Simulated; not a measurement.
Mulliken charges of `C/C(Br)=C\F` from r2SCAN/def2-TZVPP (PBE0-D4/def2-TZVP geometry).

```json
{"atom": "C1", "x (Å)": "-0.774", "y (Å)": "-0.544", "z (Å)": "0.654", "charge (e)": "-0.106"}
{"atom": "C2", "x (Å)": "0.431", "y (Å)": "0.156", "z (Å)": "0.147", "charge (e)": "-0.032"}
{"atom": "Br3", "x (Å)": "1.809", "y (Å)": "0.486", "z (Å)": "1.398", "charge (e)": "-0.083"}
{"atom": "C4", "x (Å)": "0.636", "y (Å)": "0.571", "z (Å)": "-1.092", "charge (e)": "0.109"}
{"atom": "F5", "x (Å)": "-0.286", "y (Å)": "0.380", "z (Å)": "-2.043", "charge (e)": "-0.198"}
{"atom": "H6", "x (Å)": "-0.509", "y (Å)": "-1.524", "z (Å)": "1.059", "charge (e)": "0.068"}
{"atom": "H7", "x (Å)": "-1.496", "y (Å)": "-0.679", "z (Å)": "-0.152", "charge (e)": "0.070"}
{"atom": "H8", "x (Å)": "-1.243", "y (Å)": "0.028", "z (Å)": "1.458", "charge (e)": "0.068"}
{"atom": "H9", "x (Å)": "1.521", "y (Å)": "1.081", "z (Å)": "-1.448", "charge (e)": "0.106"}
```

Q: By hand: the dipole of these point charges (1 e Å = 4.8032 D).

A: Σ q r = (-0.019, -0.035, 0.102) e Å, of length 0.109 e Å = 0.52 D.

Q: How does the dipole of the full density compare? (Estimate.)

A: The calculation gave: (-0.110, -0.057, 0.020) e Å, 0.60 D; the point charges give 0.87 times that, at 64° from its direction.

Point charges leave out the atoms' own dipoles, such as those of lone pairs, and Mulliken's split depends on the basis, so the two needn't agree.

Wall-clock times of runs on this molecule (9 atoms): PBE0-D4/def2-TZVPP single point, 2.9 s; PBE0-D4/def2-TZVP relaxation, 24 s; PBE0-D4/def2-TZVP vibrational analysis, 2.5 min. They ran on 4 threads of Arm Neoverse V1 (where recorded). Some hosts were shared with other jobs. The program was a development build.
